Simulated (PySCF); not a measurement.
**Solvent effects on NMR parameters**

Numbering as in the mapped SMILES `[O:1]=[CH:2][c:3]1[cH:4][cH:5][cH:6][c:7]([CH:8]([F:9])[F:10])[cH:11]1` (H(Xn): hydrogen on atom n).

GIAO PBE0/pcSseg-1 in PySCF on one PBE0-D3(BJ)/def2-SVP conformer, non-relativistic, equivalent nuclei averaged. Solvents enter as an IEF-PCM continuum (chloroform with ε = 4.7, dichloromethane with ε = 8.9) around the gas-phase geometry. Shifts are referred to TMS, CFCl3 computed in the same medium.

In chloroform, δ in ppm: C2 198.2, C4 144.0, C7 142.3, C6 140.6, C3 140.2, C5 137.0, C11 132.2, C8 119.4, F9/F10 -116.6, H(C2) 9.99, H(C6) 8.40, H(C11) 8.38, H(C4) 8.17, H(C5) 8.09. Dipole moment 3.28 D.

(1) How does each δ change in the more polar medium?

(2) Which nuclei move most (in ppm), and what does the model miss?

## Answers

(1) 
```csv
atoms,environment,"Δδ, dichloromethane"
C2,aldehyde carbonyl carbon,+1.0
C4,aromatic CH,+0.6
C7,substituted aromatic carbon,0.0
C6,aromatic CH,+0.3
C3,substituted aromatic carbon,+0.1
C5,aromatic CH,+0.4
C11,aromatic CH,+0.2
C8,"sp3 CH bonded to 2 F, on an aromatic ring",+0.2
F9/F10,fluorine of a CF2 group,-0.5
H(C2),hydrogen on an aldehyde carbonyl carbon,+0.01
H(C6),hydrogen on an aromatic CH,+0.03
H(C11),hydrogen on an aromatic CH,+0.02
H(C4),hydrogen on an aromatic CH,+0.07
H(C5),hydrogen on an aromatic CH,+0.05
```

Changes are relative to chloroform. The dipole moment becomes 3.40 D in dichloromethane.

(2) C2 (aldehyde carbonyl carbon, +1.0 ppm) in dichloromethane. A continuum only polarises the solute; specific hydrogen bonds, the anisotropy of aromatic solvents and changes of geometry or conformer are outside it.

Of two timed runs behind this (PBE0/pcSseg-1 NMR shielding; inputs of 17 atoms), the shorter needed 37 s of wall time and the longer 42 s, on one thread of Intel Xeon Platinum 8488C. The hosts were shared with other jobs.
